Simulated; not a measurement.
Values are calculated unless marked as measured or tabulated.
All-electron atom: Lr XCIX in [He] 2s2 2p1.

Code: a radial shooting solver on a logarithmic mesh with Libxc functionals. Model: scalar-relativistic Kohn-Sham, LDA (Slater exchange, VWN5 correlation), spin-polarised, spherical densities, finite nucleus; open shells are filled with parallel spins first (spin-orbit coupling, left out, can overturn this in heavy ions); Fermi nuclear charge, rms radius 5.95 fm (estimated from 0.836 A^(1/3) + 0.57 fm).

Energy parts (hartree):
part                       energy
total                 -17193.0727
kinetic                24676.9262
electron-nucleus      -42182.5778
Hartree                  427.9478
exchange-correlation    -115.3689

Orbitals (lengths in bohr, moments of r in powers of bohr; r(90%) holds 90 % of the orbital's charge):
orbital,occ.,eigenvalue (hartree),r(90%)
1s up,1,-6167.660,0.0214
1s down,1,-6166.386,0.0214
2s up,1,-1566.074,0.0730
2s down,1,-1563.732,0.0731
2p up,1,-1339.518,0.0727
2p down,0,-1336.962,0.0727
3s up,0,-653.1792,0.164
3s down,0,-652.4239,0.164
3p up,0,-586.8021,0.170
3p down,0,-586.0366,0.171

The highest occupied level is 2p up at -36450 eV. The density falls to 0.001 e/bohr^3 at r = 0.21 bohr. Summed over all electrons, <r^2> = 0.007985 bohr^2, which gives a Langevin (diamagnetic) susceptibility term of -0.00632 x 10^-6 cm^3/mol.

Cost: the run behind this took 0.1 s of wall time on one thread (processor not recorded).
